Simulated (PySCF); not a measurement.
These 4 structures share the formula C4H6Se. Theory: PBE0-D3(BJ)/def2-SVP geometry optimisation, gas phase in PySCF 2.14.0. Energies are electronic, without zero-point or thermal terms, for one conformer each. No frequencies were run at this level. Point groups hold within 0.08 Å.

Task: Order them by energy at this level, lowest first, and give relative energies in kJ/mol.
A. `[CH3:1][C:2]#[C:3][CH2:4][SeH:5]` with C3–C4–Se5–H -59°
B. `[CH:1]1=[CH:2][Se:3][CH2:4][CH2:5]1` with C1–C2–Se3–C4 12°, C2–Se3–C4–C5 -23°, Se3–C4–C5–C1 30°, C2–C1–C5–C4 -22°
C. `[CH2:1]=[CH:2][CH2:3][CH:4]=[Se:5]` with C1–C2–C3–C4 -114°, C2–C3–C4–Se5 122°
D. `[CH2:1]=[C:2]([CH3:3])[CH:4]=[Se:5]` with C1–C2–C4–Se5 180°

Result: B (0.0), D (59.1), C (106.1), A (132.5).

As drawn, the lowest has a C=C bond outside aromatic rings, which the highest lacks; the highest has a C≡C bond, which the lowest lacks.

| SMILES | E (Eh) | E rel (kJ/mol) | dipole (D) | point group | A, B, C (MHz) |
| --- | --- | --- | --- | --- | --- |
| C1=C[Se]CC1 | -2556.69639 | 0.0 | 1.49 | C1 | 6545, 2988, 2139 |
| C=C(C)C=[Se] | -2556.67389 | 59.1 | 2.57 | Cs | 8640, 1610, 1369 |
| C=CCC=[Se] | -2556.65597 | 106.1 | 2.15 | C1 | 10988, 1205, 1144 |
| CC#CC[SeH] | -2556.64592 | 132.5 | 1.58 | – | 12566, 1038, 975.7 |

Timing: 4 timed runs behind this (PBE0-D3(BJ)/def2-SVP geometry optimisation; inputs of 11 atoms) needed 24 to 48 s of wall time each, on one thread of Arm Neoverse V2 or Intel Xeon Platinum 8488C. The hosts were shared with other jobs, which can slow a run.
